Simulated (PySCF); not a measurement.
# Ionisation energy of Cf⁸⁶⁺ by level of theory

Cf⁸⁶⁺ [Ne] 3s2 (1S) → Cf⁸⁷⁺ [Ne] 3s1 (2S), as a difference of total energies. All numbers are calculated (PySCF 2.14, scalar relativity by spin-free X2C-1e, in an uncontracted even-tempered set (16 s from 34 bohr⁻², ratio 2.5; 13 p from 44 bohr⁻², ratio 2.5; 4 d from 160 bohr⁻², ratio 2.7; 4 f from 240 bohr⁻², ratio 2.7)). Correlated levels: outer shells: 1s2 frozen; virtual orbitals above 40 to 60 times the deepest correlated orbital energy dropped. The calculations carry no spin-orbit coupling.

```tsv
method	ionisation energy (eV)
UHF	14103.2
MP2 (outer shells)	14106.2
SCS-MP2 (outer shells)	14106.4
CCSD (outer shells)	14106.3
CCSD(T) (outer shells)	14106.3
```

Question: How much does correlation contribute at CCSD(T) (outer shells)?

Answer: 14106.3 − (14103.2) = 3.1 eV, measured against UHF.

Breit and QED terms and the two-electron picture change are absent.

For comparison: 14080 ± 240 eV (theoretical estimate listed by NIST; NIST Atomic Spectra Database, ionization energies).
